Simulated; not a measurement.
The selenium ion Se2+, 32 electrons, occupied as [Ar] 3d10 4s1 4p3 (not the ground configuration). Calculated with a radial shooting solver on a logarithmic mesh with Libxc functionals: scalar-relativistic Kohn-Sham, PBE, spin-polarised, spherical densities, finite nucleus; open shells are filled with parallel spins first; Fermi nuclear charge, rms radius 4.14 fm.

X-ray form factor f0, the Fourier transform of the density (f0(0) = 32):

sin(theta)/lambda (1/angstrom)  f0 (electrons)
0.05                                    31.559
0.1                                     30.358
0.15                                    28.683
0.2                                     26.838
0.25                                    25.028
0.3                                     23.340
0.4                                     20.335
0.5                                     17.664
0.6                                     15.252
0.8                                     11.363
1                                        8.821
1.25                                     7.042
1.5                                      6.063
2                                        4.769

Time and hardware: the run behind this took 0.21 s on one thread (processor not recorded).
